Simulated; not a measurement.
A geometry optimisation was started from the structure below. C3H7Al2 (charge +1), drawn as C=C[C@@H]([AlH+])[AlH2].

```xyz
12

C     -0.4302    -1.4774    -1.0586
Al    -1.2096     1.4097     0.6408
Al     1.9374     0.8134    -0.0872
C      0.2809     0.0754     0.7692
C     -0.1037    -1.2759     0.2241
H     -0.4292    -0.6599    -1.7728
H     -0.7022    -2.4710    -1.3994
H     -1.9271     1.5756    -0.7758
H     -1.0600     2.7628     1.4747
H      3.2552     1.4013    -0.7702
H      0.5096    -0.0318     1.8502
H     -0.1210    -2.1221     0.9048
```
Charge +1, spin multiplicity 1.

Level of theory: PBE0-D3(BJ)/def2-TZVP, restricted as run.

After 45 energy evaluations the energy has fallen by 39.6 kcal/mol and it rearranges. Against the intended bonding: Newly counted as bonds: C1–Al3 (3.43 → 2.01 Å), Al2–Al3 (3.28 → 2.68 Å), Al3–C5 (2.94 → 2.19 Å), Al3–H8 (4.00 → 1.75 Å). The end point (C1): minimum.

Final geometry:
```xyz
12

C     -0.2581    -1.1918    -0.9811
Al    -0.9355     1.5838     0.7132
Al     0.9222     0.4266    -0.8379
C     -0.0148    -0.0301     1.2084
C      0.1032    -1.1653     0.4208
H     -1.2499    -0.8341    -1.2516
H      0.0317    -2.0705    -1.5448
H     -0.2179     1.7524    -0.8421
H     -1.8765     2.7364     1.1622
H      2.3894     0.8924    -1.0566
H      0.4070    -0.1036     2.2085
H      0.6992    -1.9962     0.8009
```

On the way the run lingered on a plateau 13.0 kcal/mol above its end. Bonds are judged by distance (1.2 times the sum of covalent radii, 1.32 for bridging hydrogen, 1.5 where pieces are held stiffly; atoms across a flat four-ring of two O, N, S or halogen bridges, and doubly bridged s-block atoms, are not joined).
